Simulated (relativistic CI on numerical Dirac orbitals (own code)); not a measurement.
**Rf XXXVIII: sensitivity of the levels to the model**

Base calculation: Dirac-Coulomb-Breit CI, KLI orbitals optimised for each configuration, model QED, unscaled Slater integrals.

CI space (outside the closed core [Kr] 4d10): 4f14 5s2 5p5, 4f14 5s 5p6, 4f14 5s2 5p4 5d, 4f14 5s2 5p4 5f, 4f14 5s 5p5 5d, 4f14 5s2 5p4 5g, 4f14 5s 5p5 5f, 4f13 5s2 5p6, 4f14 5p6 5d, 4f14 5s2 5p3 5d 5f, 4f14 5s2 5p4 6s, 4f14 5s 5p5 5g, 4f14 5s 5p4 5d2. Double excitations out of closed p, d and f shells are left out; levels of such configurations are missing from the list, as are those of other unlisted configurations, and high levels can miss mixing partners.

The lowest level and the first level of each name with at least 55 % of one term (blank where a level has no safe partner in the second run):

```tsv
Level	Base (eV)	Shift (eV)
4f14 5s2 5p5 2P°_3/2	0.000	0.000
4f14 5s2 5p4 5d 2D_3/2	146.654	
4f14 5s2 5p5 2P°_1/2	156.325	-156.325
4f14 5s2 5p4 5d 4F_9/2	164.085	-37.829
4f14 5s2 5p4 5d 2P_1/2	167.159	-40.531
4f14 5s 5p6 2S_1/2	253.582	-180.410
4f14 5s2 5p4 5d 4D_1/2	288.036	
4f14 5s2 5p4 5d 2G_7/2	295.684	
4f14 5s2 5p4 5d 2G_9/2	322.112	-191.049
4f14 5s2 5p4 5f 4D°_1/2	348.160	-33.950
4f14 5s2 5p4 5f 4G°_11/2	354.836	-44.069
4f14 5s2 5p4 5f 2F°_7/2	361.506	
4f14 5s 5p5 5d 4P°_1/2	388.810	-186.383
4f14 5s 5p5 5d 4P°_3/2	393.303	-190.877
4f14 5s 5p5 5d 2P°_1/2	407.681	
4f14 5s 5p5 5d 2F°_5/2	408.819	
4f14 5s2 5p4 6s 4P_5/2	412.222	
4f14 5s2 5p4 6s 2P_3/2	414.574	
4f14 5s 5p5 5d 4F°_9/2	417.703	-213.565
4f14 5s2 5p4 6s 2S_1/2	420.586	
4f14 5s 5p5 5d 4D°_7/2	424.712	-214.310
4f14 5s 5p5 5d 2F°_7/2	434.200	-217.528
```

At this charge energies of transitions that change n are usually good to better than 1 %, and those within a shell (Δn = 0) to a few per cent.

Problem. One thing was changed in a second run, which moved the levels as shown. Which?
A. configuration mixing switched off
B. one mean potential for all configurations
C. QED terms removed
D. Breit term removed
E. non-relativistic limit

Solution. E. Non-relativistic limit. Without relativity the fine structure collapses and s electrons lose their extra binding.

LS names give the leading component of a level, which can be under half, so a name can repeat, a term be missing and a line seem to break the LS rules.

Timing: of two timed runs behind this, the shorter needed 0.72 s of wall time and the longer 1.1 s, on one thread of Arm Neoverse V2. The hosts were shared with other jobs, which can slow a run.
